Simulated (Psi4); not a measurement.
Cl3Zr, charge +1, singlet, geometry from GFN2-xTB (such geometries of metal compounds can be far from the true shape) (the multiplicity is a formal guess) (core potentials on Zr), with bond 3-1 at 1.3 times its length.

The Psi4 input:
```
memory 2 GB

molecule {
1 1
Zr    0.15875433    0.51056675    0.33588799
Cl    1.74782318   -0.70230034   -0.68954777
Cl   -1.21938906   -1.71947050    1.62362863
Cl   -1.22000682    0.70581332   -1.42723463
}

set {
  basis def2-sv(p)
}

energy('blyp')
print_variables()
```

### Question
What does this run give for the total energy, nuclear repulsion energy, number of basis functions?

### Answer

The total energy is -1427.0350 Eh. The nuclear repulsion energy is 256.9621 Eh and the number of basis functions is 78.
